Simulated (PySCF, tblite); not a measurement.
Isomers of C6H8FO (doublet state). Method: GFN2-xTB as coded in tblite; computed harmonic values from a numerical Hessian at the method's own geometry, unscaled. Against measured fundamentals such values can be off by several per cent, at times by over 20. One conformer each. Open shells enter through the occupations alone, without spin polarisation, and single modes of such species can be off by tens of per cent.

Electronic energies: B3LYP/pcH-1 single points on the GFN2-xTB geometries (PySCF, gas phase).

| SMILES | electronic energy, lowest = 0 (kcal/mol) |
| --- | --- |
| C=C1[CH][C@@H](O)[C@H](F)C1 | 0.0 |
| C[C@@H](F)/C=C/C=[C]\O | 31.5 |
| [H]/[C]=C\C(=C)COCF | 44.3 |

Question: How do GFN2-xTB zero-point energies change the relative energies?

Answer: 
```tsv
SMILES	ZPE (kcal/mol)	of it from modes above 1550 cm⁻¹	electronic (kcal/mol)	with ZPE, lowest = 0 (kcal/mol)	lowest mode (cm⁻¹)	rings
C=C1[CH][C@@H](O)[C@H](F)C1	77.7	35.3	0.0	0.0	75	1
C[C@@H](F)/C=C/C=[C]\O	76.4	39.7	31.5	30.2	38	0
[H]/[C]=C\C(=C)COCF	75.7	39.1	44.3	42.3	43	0
```

The zero-point energies span 2.0 kcal/mol, from `[H]/[C]=C\C(=C)COCF` to `C=C1[CH][C@@H](O)[C@H](F)C1`. The order is unchanged.

Question: And how do the electronic energies of GFN2-xTB itself compare?

Answer: `C=C1[CH][C@@H](O)[C@H](F)C1` 0.0; `C[C@@H](F)/C=C/C=[C]\O` 40.8; `[H]/[C]=C\C(=C)COCF` 55.6 kcal/mol, lowest = 0. Against the energies above, taken from the same isomer `C=C1[CH][C@@H](O)[C@H](F)C1`, the largest difference is 11.3 kcal/mol.

Question: What do entropy and thermal enthalpy add at 298.15 K and 1 bar (rigid rotor, harmonic oscillator, one conformer each)?

Answer: 
```json
{"SMILES": "C=C1[CH][C@@H](O)[C@H](F)C1", "point group": "C1", "symmetry number": "1", "S (cal/(mol K))": "87.7", "H − H(0) (kcal/mol)": "5.53", "ZPE + H − H(0) − TS (kcal/mol)": "57.1"}
{"SMILES": "C[C@@H](F)/C=C/C=[C]\\O", "point group": "C1", "symmetry number": "1", "S (cal/(mol K))": "97.0", "H − H(0) (kcal/mol)": "6.48", "ZPE + H − H(0) − TS (kcal/mol)": "53.9"}
{"SMILES": "[H]/[C]=C\\C(=C)COCF", "point group": "C1", "symmetry number": "1", "S (cal/(mol K))": "96.8", "H − H(0) (kcal/mol)": "6.38", "ZPE + H − H(0) − TS (kcal/mol)": "53.2"}
```

S holds R ln(2S + 1) for the spin.

Wall times with 16 atoms in the input: PySCF (3 runs), 83 s to 2.6 min each. They ran on one thread of various AMD EPYC, Arm Neoverse and Intel Xeon processors. The hosts were shared with other jobs, which can slow a run.
